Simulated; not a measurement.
Isoelectronic series with 53 electrons, each ion in its NIST ground configuration. All-electron calculation, Dirac Kohn-Sham, PBE, spin-unpolarised, spherical densities, point nucleus; open shells fill j = l - 1/2 first. Program: a radial shooting solver on a logarithmic mesh with Libxc functionals. Total energies (hartree) and mean radii <r> (bohr) (* marks an orbital that is empty in some or all of the ions):

ion            configuration  E (hartree)  5p3/2*  5p1/2*  5s1/2*   4d5/2
I          [Kr] 4d10 5s2 5p5  -7119.03717   2.520   2.395   1.968  0.9264
Pm8+   [Kr] 4d10 4f3 5s2 5p2  -10010.8459   1.440   1.388   1.296  0.6795
Tm16+          [Kr] 4d10 4f7  -13494.0273   1.081   1.037  0.9952  0.5479
Ir24+          [Kr] 4d10 4f7  -17608.5959  0.8517  0.8107  0.7899  0.4499
At32+          [Kr] 4d10 4f7  -22405.2224  0.7053  0.6643  0.6532  0.3817
Np40+          [Kr] 4d10 4f7  -27961.3307  0.6023  0.5599  0.5541  0.3315
Md48+          [Kr] 4d10 4f7  -34390.9775  0.5255  0.4804  0.4776  0.2930

Time and hardware: 7 timed runs behind this needed 0.14 to 0.18 s of wall time each (median 0.15 s), on one thread (processor not recorded).
